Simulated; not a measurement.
Gas-phase electronic energies from the program, PBE0-D4/def2-TZVP geometries. CBS: MP2 limit from def2 TZ/QZ plus the TZ coupled-cluster correction, frozen cores. DFT in def2-TZVPP. For Ge outer-core shells are correlated without core-valence functions, which leaves a few kJ/mol of doubt a bond. Scalar relativity is left out up to krypton. Each species was taken in one conformer, which may not be the lowest.

Reaction (redistribution): `C[SiH2][AlH][O][SiH3]` + `[SiH3][O][GeH2][SH]` → `[SiH3][O][AlH][O][SiH3]` + `C[SiH2][GeH2][SH]`

Problem. Is it downhill or uphill in electronic energy at CCSD(T)/CBS, and by how much? (Best estimate.)

Solution. The calculation gave: Downhill: ΔE = -1.45 eV.

Problem. What do these levels give: ωB97X-V, B2PLYP, r2SCAN, PBE0, CCSD/def2-TZVPP, CCSD/CBS(def2)? (Estimate.)

Solution. The program gave: ωB97X-V -1.38, B2PLYP -1.46, r2SCAN -1.45, PBE0 -1.39, CCSD/def2-TZVPP -1.43, CCSD/CBS(def2) -1.47 eV.

Largest T1 diagnostic among the species: 0.012.

From PBE to PBE0 (25 % exact exchange), in def2-TZVPP and without D4, ΔE moves by −0.05 eV.

Wall-clock times of runs on species here (10 to 14 atoms): PBE0-D4/def2-TZVPP single point (4 runs), 3.4 to 5.5 s each; CCSD(T)/def2-TZVPP single point (4 runs), 2.5 to 7.1 min each. They ran on 4 threads of Arm Neoverse V1 or Intel Xeon Platinum 8488C (where recorded). Some hosts were shared, and the program was a development build.
